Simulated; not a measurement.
Total energies of Cr(C6H5OMe)(CO)3 (C10H8CrO4) from the program at PBE0-D4/def2-SVP, gas phase (1 Eh = 27.2114 eV = 2625.5 kJ/mol). The reference geometry is relaxed at PBE-D4/def2-SVP.

| state | geometry | energy (Eh) |
| --- | --- | --- |
| charge 0 singlet | reference | -1729.70034 |
| charge 1 doublet | reference | -1729.43402 |
| charge 1 doublet | relaxed at PBE-D4/def2-SVP | -1729.45013 |
| charge -1 doublet | reference | -1729.68176 |
| charge 0 triplet | relaxed at PBE-D4/def2-SVP | -1729.62795 |
| free Cr atom (septet) | – | -1044.07970 |
| free C atom (triplet) | – | -37.76066 |
| free O atom (triplet) | – | -74.92490 |
| free H atom (doublet) | – | -0.50029 |

Task: Work out the vertical ionisation energy to the doublet.

Result: E(charge 1 doublet) − E(charge 0 singlet) = -1729.43402 − (-1729.70034) = 0.26632 Eh = 7.25 eV. For comparison, −ε of the highest occupied level is 5.99 eV at this level, 1.26 eV less.

Task: Work out the vertical electron affinity, to the doublet.

Result: E(charge 0 singlet) − E(charge -1 doublet) = -1729.70034 − (-1729.68176) = -0.01858 Eh = -0.51 eV; negative, so the extra electron isn't bound. The basis lacks diffuse functions, which makes affinities too small.

Task: Give the fundamental gap IE − EA, the Mulliken electronegativity (IE + EA)/2 and the hardness (IE − EA)/2.

Result: From the values in Eh: IE − EA = 0.26632 − (-0.01858) = 0.28490 Eh = 7.75 eV; (IE + EA)/2 = 3.37 eV; (IE − EA)/2 = 3.88 eV. The HOMO–LUMO gap of the same run is 5.01 eV, 2.74 eV smaller than the fundamental gap.

Task: How much does the charge 1 doublet relax, and what is the adiabatic ionisation energy?

Result: Relaxation: -1729.43402 − (-1729.45013) = 0.01611 Eh = 0.44 eV. Adiabatic ionisation energy: 0.25021 Eh = 6.81 eV, without zero-point energy. 

Task: Which of the charge 0 states is lowest, and how far above it are the others?

Result: The singlet. triplet: -1729.62795 − (-1729.70034) = 0.07239 Eh = 190.1 kJ/mol. A quintet, which d6 allows, wasn't run and may lie lower. The triplet differs in its bonds from the reference.

Task: What is the binding energy per atom against free atoms?

Result: Atoms: 1 × (-1044.07970) + 10 × (-37.76066) + 4 × (-74.92490) + 8 × (-0.50029) = -1725.38822 Eh. Binding: -1725.38822 − (-1729.70034) = 4.31212 Eh = 117.34 eV, or 5.10 eV for each of 23 atoms (no zero-point energy, no counterpoise term).

The restricted singlet is unstable towards broken spin symmetry in Hartree–Fock (as tested in another run); at PBE0-D4/def2-SVP this wasn't settled. At PBE0-D4/def2-SVP the highest occupied level of the charge -1 doublet lies above zero (up to 2.09 eV). By energy differences it is unbound by 0.51 eV (vertical, to the charge 0 singlet, at PBE0-D4/def2-SVP) and held by the finite basis.

Run times: 5 timed runs behind this (PBE0-D4/def2-SVP single point; inputs of 23 atoms) took 25 to 85 s of wall time each (median 53 s), on 4 threads of Arm Neoverse N1. Launch command: `dft run in.yaml --threads 4 --pin off --events-out ev --progress --plain --max-ram 9574MiB`. The hosts were shared, and the program was a development build.
